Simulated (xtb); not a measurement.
xtb input:

```bash
xtb mol.xyz --gfn 1 --opt tight --chrg 0 --uhf 1
```
mol.xyz:
```
5

Mg    -0.68723302    -0.39657879    -0.55185533
C      0.82702117     0.47724577     0.66410668
H      1.35091169    -0.29807269     1.22862997
H      0.38288599     1.18534381     1.36810077
H      1.55087151     1.00819971     0.04089311
```

Question: What final total energy does it print?

Answer: -4.38926 Eh (GFN1-xTB).
